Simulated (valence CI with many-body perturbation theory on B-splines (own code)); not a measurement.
Results of a calculation; reference values are marked as such.
Ds⁷¹⁺: what the settings do

Level of theory: configuration interaction combined with many-body perturbation theory (CI+MBPT): three valence electrons over a frozen Dirac-Fock core [Kr], a basis of 6 s, 6 p, 5 d, 5 f, 1 g functions for each j, with the one-electron correlation potential Σ1 (screened to all orders), the two-electron term Σ2, the three-electron term Σ3, Breit, model QED; selected single and double excitations, second order for the rest, scaled by the run's own slope (own B-spline code, finite nucleus).

The last digits are not significant, and no measured levels were compared; by estimate large intervals hold to a few tenths of a per cent, small ones and those within an open d or f shell to about a per cent. The list stops below the first excitations out of the core. Only levels of the ground parity were solved; by the run's estimate the other parity begins above the list, which can be wrong where configurations are misplaced.

The reference run has the lowest level (4d3/2^3) J=3/2 and an ionisation energy of 5399.03 eV. Its largest variational space holds 2162 state functions.

Levels are named by their leading jj configuration (3d3/2^4 stands for four electrons in 3d with j = 3/2), which in mixed levels can hold well under half, so a name can repeat and another be missing. Letters in brackets count levels of one name in rising energy.

Changed runs:
A. three-electron term on → off; averaging of valence orbitals over low configurations on → off
B. factor on the speed of light 1 → 100; QED terms on → off
C. logarithmic knot step 0.27 → 0.2
D. start configuration 4d3 → 4s3 (bad on purpose)

Excitation energies of the reference run in cm⁻¹, and shifts in cm⁻¹:

```json
{"Level": "(4d3/2^2 4d5/2) J=5/2 [a]", "Reference": "1131660", "A": "+14", "C": "+0.9"}
{"Level": "(4d3/2^2 4d5/2) J=3/2", "Reference": "1160620", "A": "-438", "C": "+0.9"}
{"Level": "(4d3/2^2 4d5/2) J=9/2", "Reference": "1187630", "A": "-5.7", "C": "+1.0"}
{"Level": "(4d3/2^2 4d5/2) J=7/2", "Reference": "1192270", "A": "+275", "C": "+0.9"}
{"Level": "(4d3/2^2 4d5/2) J=1/2", "Reference": "1192270", "A": "-450", "C": "+1.0"}
{"Level": "(4d3/2^2 4d5/2) J=5/2 [b]", "Reference": "1328470", "A": "+415", "C": "+1.0"}
{"Level": "Ionisation energy (eV)", "Reference": "5399.03", "A": "+0.049", "C": "+0.0022"}
```

Run B ends with another lowest level, (4d3/2^2 4d5/2) J=3/2, and an ionisation energy of 5260.37 eV.

Run D: It gave no result: a shell was given more electrons than it holds. The program said: "a valence shell holds more than 4l+2 electrons".

Cost: 4 of the runs behind this took 21 to 29 s of wall time each, on one thread of Intel Xeon 6975P-C (Granite Rapids). The hosts were shared, so the times are rough.
